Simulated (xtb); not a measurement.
xtb input (GFN1-xTB):

```bash
xtb mol.xyz --gfn 1 --sp --chrg -1 --uhf 0
```
mol.xyz:
```
13

C     -2.37177153     0.70374997     0.37420697
C     -1.05047023     0.23159266    -0.18144210
C      0.00601255     0.36556826     0.87957626
C      1.39775716    -0.08708499     0.47801146
Cl     2.29475060     1.13253538    -0.55757043
Cl    -1.29136492    -1.71191428    -0.32845103
H     -2.31384549     1.79385270     0.49925457
H     -3.19842696     0.49933931    -0.31058337
H     -2.65304628     0.27639594     1.36604441
H     -0.22651608    -0.19649516     1.81854892
H      0.04915591     1.42332610     1.16860983
H      1.34656324    -0.99258803    -0.11946158
H      2.04939141    -0.23734527     1.33783667
```

Output:

```
           -------------------------------------------------
          |                Calculation Setup                |
           -------------------------------------------------

           -------------------------------------------------
          |                 G F N 1 - x T B                 |
           -------------------------------------------------

        Reference                      10.1021/acs.jctc.7b00118
      * Hamiltonian:
        H0-scaling (s, p, d)           1.850000    2.250000    2.000000
        zeta-weighting                 0.000000
      * Dispersion:
        s8                             2.400000
        a1                             0.630000
        a2                             5.000000
        s9                             0.000000
      * Repulsion:
        kExp                           1.500000
        rExp                           1.000000
      * Coulomb:
        alpha                          2.000000
        third order                    atomic
        anisotropic                    false
      * Halogen bond correction:
        rad-scale                      1.300000
        damping                        0.440000

          ...................................................
          :                      SETUP                      :
          :.................................................:
          :  # basis functions                  50          :
          :  # atomic orbitals                  48          :
          :  # shells                           28          :
          :  # electrons                        38          :
          :  # halogen bonds                     0          :
          :  max. iterations                   250          :
          :  Hamiltonian                  GFN1-xTB          :
          :  restarted?                      false          :
          :  GBSA solvation                  false          :
          :  PC potential                    false          :
          :  electronic temp.          300.0000000     K    :
          :  accuracy                    1.0000000          :
          :  -> integral cutoff          0.2500000E+02      :
          :  -> integral neglect         0.1000000E-07      :
          :  -> SCF convergence          0.1000000E-05 Eh   :
          :  -> wf. convergence          0.2000000E-04 e    :
          :  Broyden damping             0.4000000          :
          :  net charge                         -1          :
          :  unpaired electrons                  0          :
          ...................................................

 iter      E             dE          RMSdq      gap      omega  full diag
   1    -21.0225524 -0.210226E+02  0.735E+00    3.52       0.0  T
   2    -21.0653748 -0.428224E-01  0.447E+00    2.82       1.0  T
   3    -21.0660199 -0.645111E-03  0.795E-01    2.26       1.0  T
   4    -21.0671292 -0.110933E-02  0.953E-02    2.37       1.0  T
   5    -21.0671720 -0.427538E-04  0.282E-02    2.34       1.0  T
   6    -21.0671789 -0.689519E-05  0.543E-03    2.37       5.1  T
   7    -21.0671790 -0.803771E-07  0.153E-03    2.37      18.1  T
   8    -21.0671790 -0.968127E-08  0.438E-04    2.37      63.3  T
   9    -21.0671790 -0.112463E-08  0.704E-05    2.37     394.1  T
  10    -21.0671790 -0.250004E-10  0.342E-05    2.37     811.5  T

   *** convergence criteria satisfied after 10 iterations ***

         #    Occupation            Energy/Eh            Energy/eV
      -------------------------------------------------------------
         1        2.0000           -0.7543552             -20.5270
       ...           ...                  ...                  ...
        13        2.0000           -0.3238808              -8.8132
        14        2.0000           -0.3141455              -8.5483
        15        2.0000           -0.2968624              -8.0780
        16        2.0000           -0.2925461              -7.9606
        17        2.0000           -0.2771982              -7.5429
        18        2.0000           -0.2668073              -7.2602
        19        2.0000           -0.1539616              -4.1895 (HOMO)
        20                         -0.0668242              -1.8184 (LUMO)
        21                         -0.0157106              -0.4275
        22                          0.0364073               0.9907
        23                          0.0520725               1.4170
        24                          0.0621152               1.6902
       ...                                ...                  ...
        48                          0.6179129              16.8143
      -------------------------------------------------------------
                  HL-Gap            0.0871373 Eh            2.3711 eV
             Fermi-level           -0.1103929 Eh           -3.0039 eV

 SCC (total)                   0 d,  0 h,  0 min,  0.013 sec
 SCC setup                      ...        0 min,  0.000 sec (  0.723%)
 Dispersion                     ...        0 min,  0.000 sec (  0.324%)
 classical contributions        ...        0 min,  0.000 sec (  0.145%)
 integral evaluation            ...        0 min,  0.003 sec ( 25.089%)
 iterations                     ...        0 min,  0.003 sec ( 24.840%)
 molecular gradient             ...        0 min,  0.006 sec ( 47.934%)
 printout                       ...        0 min,  0.000 sec (  0.841%)

         :::::::::::::::::::::::::::::::::::::::::::::::::::::
         ::                     SUMMARY                     ::
         :::::::::::::::::::::::::::::::::::::::::::::::::::::
         :: total energy             -20.916905822928 Eh    ::
         :: gradient norm              0.028881299651 Eh/a0 ::
         :: HOMO-LUMO gap              2.371127617623 eV    ::
         ::.................................................::
         :: SCC energy               -21.067178986842 Eh    ::
         :: -> electrostatic           0.093327728724 Eh    ::
         :: repulsion energy           0.155820585212 Eh    ::
         :: dispersion energy         -0.005547421298 Eh    ::
         :: halogen bond corr.         0.000000000000 Eh    ::
         :: add. restraining           0.000000000000 Eh    ::
         :: total charge              -1.000000000000 e     ::
         :::::::::::::::::::::::::::::::::::::::::::::::::::::

           -------------------------------------------------
          |                Property Printout                |
           -------------------------------------------------

    * Orbital Energies and Occupations

         #    Occupation            Energy/Eh            Energy/eV
      -------------------------------------------------------------
         1        2.0000           -0.7543552             -20.5270
       ...           ...                  ...                  ...
         7        2.0000           -0.3997090             -10.8766
         8        2.0000           -0.3791313             -10.3167
         9        2.0000           -0.3640708              -9.9069
        10        2.0000           -0.3519196              -9.5762
        11        2.0000           -0.3369751              -9.1696
        12        2.0000           -0.3260917              -8.8734
        13        2.0000           -0.3238808              -8.8132
        14        2.0000           -0.3141455              -8.5483
        15        2.0000           -0.2968624              -8.0780
        16        2.0000           -0.2925461              -7.9606
        17        2.0000           -0.2771982              -7.5429
        18        2.0000           -0.2668073              -7.2602
        19        2.0000           -0.1539616              -4.1895 (HOMO)
        20                         -0.0668242              -1.8184 (LUMO)
Note: The following floating-point exceptions are signalling: IEEE_DENORMAL
normal termination of xtb
        21                         -0.0157106              -0.4275
        22                          0.0364073               0.9907
        23                          0.0520725               1.4170
        24                          0.0621152               1.6902
        25                          0.0849647               2.3120
        26                          0.0926657               2.5216
        27                          0.1110847               3.0228
        28                          0.1116563               3.0383
        29                          0.1154254               3.1409
        30                          0.1208147               3.2875
       ...                                ...                  ...
        48                          0.6179129              16.8143
      -------------------------------------------------------------
                  HL-Gap            0.0871373 Eh            2.3711 eV
             Fermi-level           -0.1103929 Eh           -3.0039 eV

  Mulliken/CM5 charges         n(s)   n(p)   n(d)
     1C    -0.05197 -0.19285   1.003  3.049  0.000
     2C    -0.17951 -0.19742   1.302  2.878  0.000
     3C    -0.01804 -0.11795   1.029  2.989  0.000
     4C     0.09854 -0.00520   1.054  2.847  0.000
     5Cl   -0.28388 -0.29262   1.958  5.336 -0.010
     6Cl   -0.50976 -0.51443   1.976  5.531  0.003
     7H    -0.02851  0.02291   1.029  0.000  0.000
     8H    -0.01882  0.03306   1.019  0.000  0.000
     9H    -0.02515  0.02431   1.025  0.000  0.000
    10H    -0.00392  0.04957   1.004  0.000  0.000
    11H    -0.00885  0.04775   1.009  0.000  0.000
    12H     0.03420  0.09204   0.966  0.000  0.000
    13H    -0.00435  0.05084   1.004  0.000  0.000

Wiberg/Mayer (AO) data.
largest (>0.10) Wiberg bond orders for each atom

 ---------------------------------------------------------------------------
     #   Z sym  total        # sym  WBO       # sym  WBO       # sym  WBO
 ---------------------------------------------------------------------------
     1   6 C    3.987 --     2 C    1.032     8 H    0.985     7 H    0.976
                             9 H    0.972
     2   6 C    2.889 --     1 C    1.032     3 C    1.019     6 Cl   0.698
     3   6 C    3.969 --     2 C    1.019     4 C    1.009    11 H    0.966
                            10 H    0.946
     4   6 C    3.893 --     3 C    1.009    13 H    0.994    12 H    0.984
                             5 Cl   0.871
     5  17 Cl   0.935 --     4 C    0.871
     6  17 Cl   0.783 --     2 C    0.698
     7   1 H    1.034 --     1 C    0.976
     8   1 H    1.037 --     1 C    0.985
     9   1 H    1.012 --     1 C    0.972
    10   1 H    1.018 --     3 C    0.946
    11   1 H    1.035 --     3 C    0.966
    12   1 H    1.038 --     4 C    0.984
    13   1 H    1.026 --     4 C    0.994
 ---------------------------------------------------------------------------

Topologies differ in total number of bonds
Writing topology from bond orders to xtbtopo.mol

 dipole moment from electron density (au)
     X       Y       Z
   1.2521   0.5281   1.3977  total (Debye):    4.955

           -------------------------------------------------
          | TOTAL ENERGY              -20.916905822928 Eh   |
          | GRADIENT NORM               0.028881299651 Eh/α |
          | HOMO-LUMO GAP               2.371127617623 eV   |
           -------------------------------------------------

------------------------------------------------------------------------
------------------------------------------------------------------------
 total:
 SCF:
```
